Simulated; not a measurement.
F5Sb, charge -1, doublet, geometry from GFN2-xTB (a state made from the parent by changing its charge; the spin is typed, not shown lowest) (all electrons, no relativity) (a gas-phase anion, which may not be bound at this level); R2SCAN/3-21G.

Starting point, a job that works:

Input for the program:
Input:
```yaml
crystal:
  periodic: [false, false, false]
  atoms:
    - {symbol: Sb, position_ang: [-0.14082778, 0.06892398, 0.18765744]}
    - {symbol: F, position_ang: [1.37299800, -0.81046783, 1.42071276]}
    - {symbol: F, position_ang: [-1.45490835, 0.85055641, -1.31156465]}
    - {symbol: F, position_ang: [0.98143243, 1.89186455, 0.13433258]}
    - {symbol: F, position_ang: [0.96184478, -0.47074637, -1.28168834]}
    - {symbol: F, position_ang: [-1.06334278, -1.85177597, -0.02518448]}
basis:
  gaussian:
    orbitals: 3-21G.json
hamiltonian:
  xc: r2scan
total_charge: -1
magnetization: {spin_polarized: true, initial_magnetization: 1}
```
The basis file holds 3-21G in the JSON format of the Basis Set Exchange.

It converges to -6785.00129 Eh.

Edit:
```diff
 crystal:
-  periodic: [false, false, false]
+  periodic: [true, true, true]
   atoms:
```

What happens when this is run?

periodic was left true beside a Gaussian basis. The program stops before any SCF cycle: `Error: YAML parse error: error: line 2 column 3: crystal: missing field 'lattice' (a structure is typed as 'lattice' and 'atoms', a molecule's as 'atoms' in Å alone, or read from a run's directory, 'checkpoint')`.

Edit:
```diff
 magnetization: {spin_polarized: true, initial_magnetization: 1}
+kpoints:
+  mp_grid: {grid: [1, 1, 1]}
```

Predict the outcome of the edited job.

A plane-wave key was typed in a Gaussian-basis run. The program stops before any SCF cycle: `Error: invalid value for 'basis.gaussian': such a run doesn't read kpoints; remove what it names`.

Edit:
Input:
```diff
   gaussian:
-    orbitals: 3-21G.json
+    orbital: 3-21G.json
 hamiltonian:
```

Predict the outcome of the edited job.

A key is misspelt. The program stops before any SCF cycle: `Error: YAML parse error: error: line 12 column 5: unknown field 'orbital', expected one of orbitals, fitting, final_grid, nuclear_model, ghost_atoms, point_charges, symmetry_tolerance_ang, pivot_positions_ang, initial_orbitals, maximum_overlap, occupation`.
